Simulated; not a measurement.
Problem. Ac IV, 86 electrons, occupied as [Rn] (the NIST ground configuration). Method: Dirac Kohn-Sham, PW91, spin-unpolarised, spherical densities, point nucleus; computed with a radial shooting solver on a logarithmic mesh with Libxc functionals. Some entries of the table are withheld. Estimate them.

orbital,occ.,eigenvalue (hartree),<r^2> (bohr^2)
1s1/2,2,-3929.270,0.0002867
2s1/2,2,-725.2342,0.004250
2p1/2,2,-698.4563,(1)
2p3/2,4,-578.9400,(2)
3s1/2,2,-181.4090,0.02749
3p1/2,2,(3),0.02479
3p3/2,4,(4),0.03097
3d3/2,4,-122.6118,(5)
3d5/2,6,-116.9848,(6)
4s1/2,2,-45.66886,(7)
4p1/2,2,-40.26963,0.1290
4p3/2,4,-33.27774,0.1575
4d3/2,4,-24.62630,0.1587
4d5/2,6,-23.33097,0.1680
4f5/2,6,-11.99419,0.1665
4f7/2,8,-11.66795,0.1714
5s1/2,2,-10.42115,0.5709
5p1/2,2,(8),0.6280
5p3/2,4,(9),0.7694
5d3/2,4,-3.86832,1.014
5d5/2,6,-3.64104,1.079
6s1/2,2,-2.27724,2.821
6p1/2,2,-1.70698,3.534
6p3/2,4,-1.44760,4.404

Solution. 
(1) 2p1/2 <r^2> (bohr^2): 0.002950
(2) 2p3/2 <r^2> (bohr^2): 0.004120
(3) 3p1/2 eigenvalue (hartree): -169.2830
(4) 3p3/2 eigenvalue (hartree): -141.9915
(5) 3d3/2 <r^2> (bohr^2): 0.02335
(6) 3d5/2 <r^2> (bohr^2): 0.02500
(7) 4s1/2 <r^2> (bohr^2): 0.1287
(8) 5p1/2 eigenvalue (hartree): -8.39097
(9) 5p3/2 eigenvalue (hartree): -6.82097

The run behind this took 0.26 s of wall time on one thread (processor not recorded).
